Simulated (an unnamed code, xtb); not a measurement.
Isomers of C2H4BF3O in order of energy

7 gas-phase structures of C2H4BF3O, from a drawn sample of its isomers (lower ones may exist). Each was relaxed with GFN2-xTB; where two conformers were screened, the lower at r2SCAN-D4/def2-SVP is listed:

A. `OB(F)[C@@H](F)CF`, a singlet
B. `CC(F)(F)OBF`, a singlet
C. `BOCC(F)(F)F`, a singlet
D. `FBOCC(F)F`, a singlet
E. `FCOCB(F)F`, a singlet
F. `FBO[C@H](F)CF`, a singlet
G. `O[C@@H](F)CB(F)F`, a singlet

**Question.** Which do you expect lowest at r2SCAN-D4/def2-SVP, and how would the others follow?

**Answer.** Calculated order at r2SCAN-D4/def2-SVP: G (0.000), B (0.340), E (0.794), A (0.842), D (1.147), F (1.377), C (2.836) eV.

Energies above the lowest of each column, in eV; the last columns are at PBE0-D4/def2-SVP geometries and were run for some of them only (a dash: not run or not comparable):

```
structure  GFN2-xTB  HF/STO-3G  r2SCAN-D4/def2-SVP  PBE0-D4/def2-SVP  CCSD(T)/def2-SVP + ΔMP2/def2-TZVPP
        G     0.504      0.255               0.000             0.000                               0.000
        B     0.000      0.000               0.340             0.395                               0.526
        E     0.865      0.498               0.794                 –                                   –
        A     0.889      0.821               0.842                 –                                   –
        D     0.570      0.729               1.147                 –                                   –
        F     0.571      0.803               1.377                 –                                   –
        C     1.966      2.278               2.836             2.828                               2.975
```

CCSD(T)/def2-SVP + ΔMP2/def2-TZVPP puts G lowest of those it was run on; GFN2-xTB picks B, HF/STO-3G picks B. Flexible structures stand in one conformer each, not always the lowest. Frequencies (GFN2-xTB) were run for B, C, G alone. The ΔMP2 step shifts differences by up to 0.155 eV, which makes them less sure. ΔMP2 is the change of the MP2 energy from the smaller to the larger basis.

Over these structures GFN2-xTB departs from r2SCAN-D4/def2-SVP by 0.419 eV on average once a common shift is removed. The r2SCAN-D4/def2-SVP energy: about 2 s on a shared host (unnamed code).

Hardware used for the timed runs behind this: 2 threads of Arm Neoverse V2. The machines were shared, and the unnamed code was a development build.
